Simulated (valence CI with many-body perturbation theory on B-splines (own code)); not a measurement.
# Forbidden lines of Bh⁵⁷⁺

Level of theory: configuration interaction combined with many-body perturbation theory (CI+MBPT): four valence electrons over a frozen Dirac-Fock core [Kr] 4d10, a basis of 8 s, 8 p, 9 d, 9 f, 6 g, 3 h, 2 i functions for each j, with the one-electron correlation potential Σ1, the two-electron term Σ2, the three-electron term Σ3, Breit, model QED; selected CI, second order for the rest (own B-spline code, finite nucleus).

The last digits are not significant, and no measured levels were compared; by estimate large intervals hold to a few tenths of a per cent, small ones and those within an open d or f shell to about a per cent. Core correlation moves these levels by up to 15000 cm⁻¹, and in measured spectra 5 to 20 % of such shifts remained as error; rates that hang on mixing are uncertain with them. Only levels of the ground parity were solved; by the run's estimate the other parity begins above the list, which can be wrong where configurations are misplaced. The start configuration was taken from a lighter ion of the sequence.

Lines 51 to 100 of 120 in falling wavelength, among levels below 824720 cm⁻¹, chosen from the decays that carry over 1 % of a level's rate. Wavelengths and rates use the calculated energies. S is in atomic units (e²a₀⁴ for E2 and M2, e²a₀⁶ for E3), for M1 in squared Bohr magnetons. Weak lines are less certain than strong ones. Lines between different terms over intervals too small for the method are left out, as are lines whose strength nearly cancels.

Levels are named by their leading jj configuration (3d3/2^4 stands for four electrons in 3d with j = 3/2), which in mixed levels can hold well under half, so a name can repeat and another be missing. Letters in brackets count levels of one name in rising energy.

| λ vac (Å) | Upper | Lower | Type | A (s⁻¹) | S (a.u.) |
| --- | --- | --- | --- | --- | --- |
| 417.9 | (4f5/2^2 4f7/2^2) J=2 [a] | (4f5/2^3 4f7/2) J=2 [b] | M1 | 6.91e+03 | 9.34e-02 |
| 417.7 | (4f5/2^2 4f7/2^2) J=7 [a] | (4f5/2^3 4f7/2) J=7 | M1 | 1.72e+05 | 6.97e+00 |
| 411.1 | (4f5/2^2 4f7/2^2) J=3 [a] | (4f5/2^3 4f7/2) J=2 [b] | M1 | 3.44e+04 | 6.20e-01 |
| 410.0 | (4f5/2^3 4f7/2) J=3 [a] | (4f5/2^4) J=2 | M1 | 1.34e+04 | 2.40e-01 |
| 405.7 | (4f5/2^2 4f7/2^2) J=7 [a] | (4f5/2^3 4f7/2) J=6 [a] | M1 | 2.68e+05 | 9.95e+00 |
| 405.5 | (4f5/2^2 4f7/2^2) J=8 [a] | (4f5/2^3 4f7/2) J=8 | M1 | 2.72e+05 | 1.15e+01 |
| 404.8 | (4f5/2^2 4f7/2^2) J=4 [b] | (4f5/2^3 4f7/2) J=5 [b] | M1 | 3.04e+04 | 6.73e-01 |
| 403.3 | (4f5/2^3 4f7/2) J=2 [a] | (4f5/2^4) J=2 | M1 | 2.02e+05 | 2.45e+00 |
| 397.9 | (4f5/2^2 4f7/2^2) J=8 [a] | (4f5/2^3 4f7/2) J=7 | M1 | 1.27e+05 | 5.06e+00 |
| 394.6 | (4f5/2^2 4f7/2^2) J=2 [a] | (4f5/2^3 4f7/2) J=3 [b] | M1 | 1.44e+05 | 1.64e+00 |
| 393.3 | (4f5/2^2 4f7/2^2) J=1 [a] | (4f5/2^3 4f7/2) J=2 [b] | M1 | 2.23e+05 | 1.51e+00 |
| 391.3 | (4f5/2^3 4f7/2) J=3 [b] | (4f5/2^4) J=2 | M1 | 4.47e+05 | 6.94e+00 |
| 390.8 | (4f5/2^2 4f7/2^2) J=4 [a] | (4f5/2^3 4f7/2) J=3 [a] | M1 | 1.89e+05 | 3.77e+00 |
| 389.1 | (4f5/2^2 4f7/2^2) J=2 [b] | (4f5/2^3 4f7/2) J=2 [b] | M1 | 3.47e+05 | 3.79e+00 |
| 388.5 | (4f5/2^2 4f7/2^2) J=5 [b] | (4f5/2^3 4f7/2) J=5 [b] | M1 | 1.70e+05 | 4.07e+00 |
| 388.5 | (4f5/2^2 4f7/2^2) J=3 [a] | (4f5/2^3 4f7/2) J=3 [b] | M1 | 2.24e+04 | 3.41e-01 |
| 388.4 | (4f5/2^2 4f7/2^2) J=6 [b] | (4f5/2^3 4f7/2) J=5 [b] | M1 | 1.11e+05 | 3.12e+00 |
| 379.8 | (4f5/2^2 4f7/2^2) J=4 [c] | (4f5/2^3 4f7/2) J=5 [b] | M1 | 1.10e+04 | 2.02e-01 |
| 377.3 | (4f5/2^2 4f7/2^2) J=3 [a] | (4f5/2^3 4f7/2) J=2 [a] | M1 | 3.59e+05 | 5.00e+00 |
| 377.2 | (4f5/2^2 4f7/2^2) J=2 [a] | (4f5/2^3 4f7/2) J=3 [a] | M1 | 1.25e+05 | 1.25e+00 |
| 373.6 | (4f5/2^2 4f7/2^2) J=5 [a] | (4f5/2^3 4f7/2) J=6 [a] | M1 | 2.25e+04 | 4.79e-01 |
| 372.6 | (4f5/2^2 4f7/2^2) J=6 [a] | (4f5/2^3 4f7/2) J=5 [a] | M1 | 7.68e+05 | 1.91e+01 |
| 371.7 | (4f5/2^2 4f7/2^2) J=3 [a] | (4f5/2^3 4f7/2) J=3 [a] | M1 | 1.88e+05 | 2.50e+00 |
| 370.8 | (4f5/2^3 4f7/2) J=4 [a] | (4f5/2^4) J=4 | M1 | 3.60e+05 | 6.12e+00 |
| 370.8 | (4f5/2^3 4f7/2) J=2 [b] | (4f5/2^4) J=2 | M1 | 7.23e+04 | 6.83e-01 |
| 368.8 | (4f5/2^2 4f7/2^2) J=2 [b] | (4f5/2^3 4f7/2) J=3 [b] | M1 | 5.15e+04 | 4.79e-01 |
| 358.7 | (4f5/2^2 4f7/2^2) J=2 [b] | (4f5/2^3 4f7/2) J=2 [a] | M1 | 1.64e+05 | 1.40e+00 |
| 357.0 | (4f5/2^2 4f7/2^2) J=2 [c] | (4f5/2^3 4f7/2) J=2 [b] | M1 | 4.35e+04 | 3.67e-01 |
| 356.9 | (4f5/2^2 4f7/2^2) J=2 [a] | (4f5/2^3 4f7/2) J=1 [a] | M1 | 4.07e+05 | 3.43e+00 |
| 354.7 | (4f5/2^2 4f7/2^2) J=9 | (4f5/2^3 4f7/2) J=8 | M1 | 2.88e+05 | 9.06e+00 |
| 354.3 | (4f5/2^2 4f7/2^2) J=4 [b] | (4f5/2^3 4f7/2) J=3 [b] | M1 | 1.69e+05 | 2.51e+00 |
| 350.4 | (4f5/2^2 4f7/2^2) J=4 [a] | (4f5/2^3 4f7/2) J=4 [a] | M1 | 4.91e+05 | 7.06e+00 |
| 347.9 | (4f5/2^2 4f7/2^2) J=5 [a] | (4f5/2^3 4f7/2) J=4 [a] | M1 | 3.99e+05 | 6.85e+00 |
| 347.6 | (4f5/2^2 4f7/2^2) J=8 [b] | (4f5/2^3 4f7/2) J=8 | M1 | 1.73e+03 | 4.59e-02 |
| 345.3 | (4f5/2^2 4f7/2^2) J=3 [b] | (4f5/2^3 4f7/2) J=2 [b] | M1 | 6.20e+04 | 6.63e-01 |
| 342.0 | (4f5/2^2 4f7/2^2) J=8 [b] | (4f5/2^3 4f7/2) J=7 | M1 | 1.38e+05 | 3.48e+00 |
| 340.3 | (4f5/2^2 4f7/2^2) J=4 [b] | (4f5/2^3 4f7/2) J=3 [a] | M1 | 1.03e+05 | 1.35e+00 |
| 339.9 | (4f5/2^2 4f7/2^2) J=2 [c] | (4f5/2^3 4f7/2) J=3 [b] | M1 | 1.23e+05 | 8.94e-01 |
| 338.8 | (4f5/2^2 4f7/2^2) J=1 [a] | (4f5/2^3 4f7/2) J=1 [a] | M1 | 2.28e+05 | 9.86e-01 |
| 335.0 | (4f5/2^2 4f7/2^2) J=4 [c] | (4f5/2^3 4f7/2) J=3 [b] | M1 | 4.82e+05 | 6.04e+00 |
| 335.0 | (4f5/2^2 4f7/2^2) J=3 [a] | (4f5/2^3 4f7/2) J=4 [a] | M1 | 2.64e+04 | 2.57e-01 |
| 334.3 | (4f5/2^3 4f7/2) J=3 [a] | (4f5/2^4) J=4 | M1 | 1.34e+05 | 1.30e+00 |
| 331.3 | (4f5/2^2 4f7/2^2) J=2 [c] | (4f5/2^3 4f7/2) J=2 [a] | M1 | 1.90e+05 | 1.28e+00 |
| 329.3 | (4f5/2^2 4f7/2^2) J=3 [b] | (4f5/2^3 4f7/2) J=3 [b] | M1 | 5.24e+04 | 4.86e-01 |
| 326.9 | (4f5/2^2 4f7/2^2) J=2 [c] | (4f5/2^3 4f7/2) J=3 [a] | M1 | 1.88e+05 | 1.22e+00 |
| 325.8 | (4f5/2^2 4f7/2^2) J=6 [b] | (4f5/2^3 4f7/2) J=7 | M1 | 7.85e+03 | 1.31e-01 |
| 322.4 | (4f5/2^2 4f7/2^2) J=4 [c] | (4f5/2^3 4f7/2) J=3 [a] | M1 | 3.66e+04 | 4.09e-01 |
| 321.7 | (4f5/2^3 4f7/2) J=3 [b] | (4f5/2^4) J=4 | M1 | 2.23e+04 | 1.93e-01 |
| 321.2 | (4f5/2^2 4f7/2^2) J=3 [b] | (4f5/2^3 4f7/2) J=2 [a] | M1 | 6.42e+04 | 5.52e-01 |
| 318.5 | (4f5/2^2 4f7/2^2) J=5 [b] | (4f5/2^3 4f7/2) J=6 [a] | M1 | 1.09e+05 | 1.44e+00 |

Time and hardware: the calculation behind this took 3.3 min on one thread of Intel Xeon 6975P-C (Granite Rapids). The host was shared, so the time is rough.
